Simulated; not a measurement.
A set of 12 reactions (group exchange), with CCSD(T)/CBS values in kJ/mol:

```tsv
reaction	ΔE
`C[SiH](Cl)CF` + `C#C` → `C#C[SiH](C)Cl` + `CF`	-55.4
`C#C[Se][SiH3]` + `[AlH3]` → `[AlH2][Se][SiH3]` + `C#C`	-178.0
`[F][In]([SH])[Br]` + `FC1C=N1` → `[F][In]([F])[Br]` + `SC1C=N1`	31.4
`C#C[Se][SiH3]` + `[AlH2][O][SiH3]` → `[SiH3][O][AlH][SiH3]` + `C#C[SeH]`	59.0
`BS` + `CCCCCCCCCl` → `BCCl` + `CCCCCCCS`	120.8
`[OH][AlH][NH][SiH3]` + `C[SeH]` → `[OH][AlH][CH2][SeH]` + `N[SiH3]`	88.9
`SC[SiH2]SS` + `C=O` → `O=C[SiH2]CS` + `SS`	71.0
`N=CB[SiH3]` + `C/N=C(/O)C=O` → `O=CB[SiH3]` + `CN=C(O)C=N`	-7.0
`C[CH2][Cd][Cl]` + `CC(Br)Br` → `[Cl][Cd][Br]` + `CCC(C)Br`	-198.2
`CC(=O)O[SiH2]Cl` + `COC[SiH2]F` → `F[SiH2][SiH2]Cl` + `COCOC(C)=O`	131.1
`[CH3][AlH][C](=N)O` + `[SiH3][SnH3]` → `[CH3][AlH][SnH2][SiH3]` + `N=CO`	-52.9
`CC[CH2][SnH3]` + `CC(C)C` → `CCCC(C)(C)C` + `[SnH4]`	14.9
```

Gas-phase electronic energies from the program, PBE0-D4/def2-TZVP geometries. CCSD(T)/CBS is the MP2 limit (def2-TZVPP, def2-QZVPP) plus CCSD(T) − MP2 in def2-TZVPP, frozen cores. This one scheme is used for every species. DFT in def2-TZVPP. B3LYP here is the variant with VWN-RPA as its local correlation; programs differ in this. def2 core potentials past Kr. For Br, Cd, In, Se, Sn outer-core shells are correlated without core-valence functions, which leaves a few kJ/mol of doubt a bond. Scalar relativity is left out up to krypton. One conformer a species, not always the lowest. Close contacts that the SMILES don't draw, and that count in the energies: Se···Al 2.72 Å in `[OH][AlH][CH2][SeH]`.

Give the mean, mean absolute and largest difference (level minus CCSD(T)/CBS, kJ/mol) for: B3LYP-D4, ωB97X-V, B2PLYP, PBE, r2SCAN, PBE0, HF/def2-TZVPP, SCS-MP2/def2-TZVPP, CCSD/def2-TZVPP, CCSD(T)/def2-TZVPP, MP2/def2-QZVPP, SCS-MP2/def2-QZVPP, HF/CBS(def2), CCSD/CBS(def2). (Estimate.)

Computed: 
| level | mean | mean absolute | largest |
| --- | --- | --- | --- |
| B3LYP-D4 | 1.7 | 4.9 | 12.3 |
| ωB97X-V | 0.0 | 5.2 | 9.3 |
| B2PLYP | 2.7 | 3.8 | 10.6 |
| PBE | -0.9 | 10.3 | 25.4 |
| r2SCAN | -0.4 | 4.5 | 8.7 |
| PBE0 | -1.1 | 6.0 | -15.8 |
| HF/def2-TZVPP | 1.3 | 10.6 | -46.3 |
| SCS-MP2/def2-TZVPP | 4.3 | 5.9 | 16.1 |
| CCSD/def2-TZVPP | 1.6 | 3.7 | 7.9 |
| CCSD(T)/def2-TZVPP | 1.5 | 4.2 | 11.0 |
| MP2/def2-QZVPP | 3.3 | 5.3 | 13.8 |
| SCS-MP2/def2-QZVPP | 3.4 | 5.5 | 9.6 |
| HF/CBS(def2) | 1.2 | 11.0 | -47.8 |
| CCSD/CBS(def2) | 0.1 | 2.3 | -8.1 |

The largest T1 diagnostic in the set is 0.021, for `O=CB[SiH3]` (customary mark 0.02).

CCSD(T)/CBS is a level of theory with its own doubt, and the functionals carry their triple-zeta basis error, so these figures describe this set and don't rank the functionals.

Wall-clock times of runs on species here (3 to 26 atoms): PBE0-D4/def2-TZVPP single point (46 runs), 0.35 to 8.5 s each on 2 to 4 threads, plus one NVIDIA H100 GPU for 5 of the runs; wB97X-V/def2-TZVPP single point (46 runs), 0.85 to 16 s each on 2 to 4 threads, plus one NVIDIA H100 GPU for 5 of the runs; PBE0-D4/def2-TZVP relaxation (46 runs), 1.1 s to 2.4 min each on 2 to 4 threads, plus one NVIDIA H100 GPU for 5 of the runs; PBE0-D4/def2-TZVP vibrational analysis (31 runs), 4 s to 4 min each on 2 to 4 threads, plus one NVIDIA H100 GPU for one of the runs. They ran on various AMD EPYC, Arm Neoverse and Intel Xeon processors (where recorded). Some hosts and some GPUs were shared, and the program was a development build.
